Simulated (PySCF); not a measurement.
B(F)3(NH3) (BF3H3N), SMILES FB(F)F.N (of its parts, which are bonded in the computed structure), neutral, multiplicity 1. Atoms are numbered in the order given.

```xyz
8

B      0.0000     0.0000     0.2141
F      1.1486     0.6631     0.5412
F      0.0000    -1.3263     0.5412
F     -1.1486     0.6631     0.5412
N      0.0000     0.0000    -1.4624
H     -0.8293    -0.4788    -1.8154
H      0.8293    -0.4788    -1.8154
H      0.0000     0.9576    -1.8154
```
Charge 0, spin multiplicity 1.

Geometry: PBE0-D3(BJ)/def2-SVP. The isomer is the one that the SMILES or the coordinates give; other isomers of the formula were not compared.

The numbers are results of TDA-PBE/def2-SVPD (PySCF), not measurements.

Vertical excitations; the highest root listed may be one member of a degenerate set.  State labels are in the subgroup Cs.

```csv
state,symmetry,energy (eV),λ (nm),f,main pairs
S1,A",7.05,176,0.000,HOMO→LUMO 100 %
S2,A',7.59,163,0.085,HOMO−1→LUMO 99 %
S3,A",7.70,161,0.001,HOMO−2→LUMO (degenerate set)
S4,A',7.70,161,0.001,HOMO−3→LUMO (degenerate set)
S5,A',8.29,149,0.011,HOMO−4→LUMO (degenerate set)
S6,A",8.29,149,0.011,HOMO−5→LUMO (degenerate set)
S7,A',8.99,138,0.000,HOMO→LUMO+1 (degenerate set)
S8,A",8.99,138,0.000,HOMO→LUMO+2 (degenerate set)
S9,A",9.45,131,0.000,HOMO→LUMO+3 100 %
S10,A",9.49,131,0.025,HOMO−1→LUMO+1 99 %
T1,A",7.03,176,0,HOMO→LUMO 100 %
T2,A',7.35,169,0,HOMO−1→LUMO 100 %
T3,A",7.65,162,0,HOMO−2→LUMO (degenerate set)
T4,A',7.65,162,0,HOMO−3→LUMO (degenerate set)
```
Triplets are in the Tamm–Dancoff approximation.
